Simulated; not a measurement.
The numbers below are computed, except where a source is named.
Polarisability of neutral dubnium, [Rn] 5f14 6d3 7s2, at imaginary frequency. Code: a radial shooting solver on a logarithmic mesh with Libxc functionals. Model: scalar-relativistic Kohn-Sham, LDA (Slater exchange, VWN5 correlation), spin-polarised, spherical densities, finite nucleus; open shells are filled with parallel spins first (spin-orbit coupling, left out, can overturn this in heavy ions); Fermi nuclear charge, rms radius 5.96 fm (estimated from 0.836 A^(1/3) + 0.57 fm). Response by self-consistent Sternheimer equations with the Hartree and adiabatic LDA kernel, the relativistic mass of each level held fixed and spin-orbit coupling left out.

w (hartree)  alpha1(iw) (bohr^3)
0.00266                    75.71
0.0143                     75.04
0.0360                     71.78
0.0697                     64.38
0.118                      53.84
0.186                      41.93
0.280                      30.38
0.413                      20.70
0.605                      13.49
0.892                      8.504
1.35                       5.163
2.12                       2.939
3.59                       1.479
6.94                      0.5772
17.5                      0.1297

Static values: alpha1 = 75.73 bohr^3 (11.22 angstrom^3; uncoupled 155.4). C6 = 969.2, triple-dipole C9 = 48740 atomic units. One-pole (London) frequency 4 C6 / (3 alpha1^2) = 0.225 hartree, against 0.132 for minus the highest occupied eigenvalue. Recommended static value: 42 bohr^3 (Schwerdtfeger and Nagle, 2023 table).

Run time: the run behind this took 2.2 s of wall time on one thread (processor not recorded).
